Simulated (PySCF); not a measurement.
A species of formula C4H10FNSi2 has this rotational fingerprint, computed with PBE0/pcSseg-1 in PySCF (dipole) on a GFN2-xTB geometry, gas phase:

```
Rotational constants : A = 1694, B = 1036, C = 967.3 MHz
Dipole components    : |μa| = 0.13 D, |μb| = 1.94 D, |μc| = 2.86 D
Inertial defect      : -263.89 u·Å²
κ                    : -0.81
```

Question: Which candidate fits, each taken in the one conformer that was computed?
A. `[N:1]#[C:2][CH2:3][SiH2:4][CH2:5][C@H:6]([F:7])[SiH3:8]` with C2–C3–Si4–C5 57°, C3–Si4–C5–C6 82°, Si4–C5–C6–F7 -43°
B. `[N:1]#[C:2][C:3]([SiH3:4])([SiH3:5])[CH2:6][CH2:7][F:8]` with C2–C3–C6–C7 63°, C3–C6–C7–F8 73°
C. `[F:1][SiH2:2][N:3]([CH2:4][SiH3:5])[C:6]1=[CH:7][CH2:8]1` with F1–Si2–N3–C4 23°, Si2–N3–C4–Si5 89°, Si2–N3–C6–C7 4°

Answer: B. It is N#CC([SiH3])([SiH3])CCF, an asymmetric top, point group C1. The candidates at the same level (rigid rotor, commonest isotopes):

```json
{"SMILES": "N#CC[SiH2]C[C@H](F)[SiH3]", "A (MHz)": "2120", "B (MHz)": "739.8", "C (MHz)": "655.7", "μa (D)": "1.99", "μb (D)": "3.52", "μc (D)": "0.10", "Δ (u·Å²)": "-150.69", "point group": "C1", "rotor": "asymmetric top"}
{"SMILES": "N#CC([SiH3])([SiH3])CCF", "A (MHz)": "1694", "B (MHz)": "1036", "C (MHz)": "967.3", "μa (D)": "0.13", "μb (D)": "1.94", "μc (D)": "2.86", "Δ (u·Å²)": "-263.89", "point group": "C1", "rotor": "asymmetric top"}
{"SMILES": "F[SiH2]N(C[SiH3])C1=CC1", "A (MHz)": "1472", "B (MHz)": "1219", "C (MHz)": "742.5", "μa (D)": "0.11", "μb (D)": "0.07", "μc (D)": "0.23", "Δ (u·Å²)": "-77.20", "point group": "C1", "rotor": "asymmetric top"}
```

`F[SiH2]N(C[SiH3])C1=CC1` has C 23 % too low; `N#CC[SiH2]C[C@H](F)[SiH3]` has C 32 % too low. No structure here is proved a minimum.

Time and hardware: 3 timed runs behind this (PBE0/pcSseg-1 NMR shielding; inputs of 18 atoms) took 58 to 62 s of wall time each, on one thread of Arm Neoverse N1. The hosts were shared with other jobs, which can slow a run.
